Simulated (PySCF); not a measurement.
Intended: ClSn, doublet, geometry from GFN2-xTB (such geometries of metal compounds can be far from the true shape) (core potentials on Sn), PySCF with M06/def2-TZVP.

Input for PySCF:
```python
from pyscf import gto, scf, dft

mol = gto.Mole()
mol.atom = '''
    Sn   -0.00000000   -0.00000000   -0.60000371
    Cl    0.00000000    0.00000000    1.76471678
'''
mol.basis = 'def2-tzvp'
mol.ecp = {'Sn': 'def2-tzvp'}
mol.spin = 1
mol.verbose = 4
mol.unit = 'Bohr'
mol.build()

mf = dft.UKS(mol)
mf.xc = 'm06'
mf.kernel()
```

What the program printed (banner, timings and long lists left out):

```
PySCF version 2.14.0

[INPUT] verbose = 4
[INPUT] num. atoms = 2
[INPUT] num. electrons = 39
[INPUT] charge = 0
[INPUT] spin (= nelec alpha-beta = 2S) = 1
[INPUT] symmetry False subgroup None
[INPUT] Mole.unit = Bohr
[INPUT] Symbol           X                Y                Z      unit          X                Y                Z       unit  Magmom
[INPUT]  1 Sn     0.000000000000   0.000000000000  -0.317508289799 AA    0.000000000000   0.000000000000  -0.600003710000 Bohr   0.0
[INPUT]  2 Cl     0.000000000000   0.000000000000   0.933847903704 AA    0.000000000000   0.000000000000   1.764716780000 Bohr   0.0

nuclear repulsion = 158.158226979291
number of shells = 29
number of NR pGTOs = 154
number of NR cGTOs = 87
basis = def2-tzvp
ecp = {'Sn': 'def2-tzvp'}

******** <class 'pyscf.dft.uks.UKS'> ********
method = UKS
initial guess = minao
damping factor = 0
level_shift factor = 0
DIIS = <class 'pyscf.scf.diis.CDIIS'>
diis_start_cycle = 1
diis_space = 8
diis_damp = 0
SCF conv_tol = 1e-09
SCF conv_tol_grad = None
SCF max_cycles = 50
direct_scf = True
direct_scf_tol = 1e-13
number electrons alpha = 20  beta = 19
XC library pyscf.dft.libxc version 7.1.2
    S. Lehtola, C. Steigemann, M. J. T. Oliveira, and M. A. L. Marques,  SoftwareX 7, 1–5 (2018)
XC functionals = m06
    Y. Zhao and D. G. Truhlar,  Theor. Chem. Acc. 120, 215 (2008)
    Y. Zhao and D. G. Truhlar,  Theor. Chem. Acc. 120, 215 (2008)
radial grids:
    Treutler-Ahlrichs [JCP 102, 346 (1995); DOI:10.1063/1.469408] (M4) radial grids

becke partition: Becke, JCP 88, 2547 (1988); DOI:10.1063/1.454033
pruning grids: <function nwchem_prune>
grids dens level: 3
symmetrized grids: False
atomic radii adjust function: <function treutler_atomic_radii_adjust>
small_rho_cutoff = 0
Set gradient conv threshold to 3.16228e-05
tot grids = 40840
init E= -639.192244902053

cycle= 1 E= -671.451071985355  delta_E= -32.3  |g|= 1.82  |ddm|= 21.9
cycle= 2 E= -670.636604312769  delta_E= 0.814  |g|=  2.6  |ddm|= 16.6
cycle= 3 E= -672.568958842741  delta_E= -1.93  |g|= 0.15  |ddm|= 14.9
cycle= 4 E= -672.570577382733  delta_E= -0.00162  |g|= 0.136  |ddm|= 0.758
cycle= 5 E= -672.576747341191  delta_E= -0.00617  |g|= 0.0123  |ddm|= 0.214
cycle= 6 E= -672.576829023149  delta_E= -8.17e-05  |g|= 0.00246  |ddm|= 0.0647
cycle= 7 E= -672.576832496949  delta_E= -3.47e-06  |g|= 0.00066  |ddm|= 0.0104
cycle= 8 E= -672.57683278523  delta_E= -2.88e-07  |g|= 0.000115  |ddm|= 0.00319
cycle= 9 E= -672.576832804921  delta_E= -1.97e-08  |g|= 4.43e-05  |ddm|= 0.00123
cycle= 10 E= -672.576832806341  delta_E= -1.42e-09  |g|= 8.53e-06  |ddm|= 0.000285
cycle= 11 E= -672.576832806398  delta_E= -5.75e-11  |g|= 6.95e-07  |ddm|= 7.88e-05
Extra cycle  E= -672.576832806401  delta_E= -2.5e-12  |g|= 7.31e-07  |ddm|= 8.73e-06
converged SCF energy = -672.576832806401  <S^2> = 0.75177556  2S+1 = 2.0017748
```

Question: Why isn't this the intended calculation, and what should change?

Answer: unit='Bohr' was typed over coordinates in ångström. The run ends without an error, but with the wrong result: -672.57683 Eh against -674.60795 Eh for the correct input (2.03 Eh). Signs: nuclear repulsion 158.16 Eh in place of 83.69 Eh. Mend: drop the unit.
```diff
 mol.spin = 1
-mol.unit = 'Bohr'
 mol.build()
```
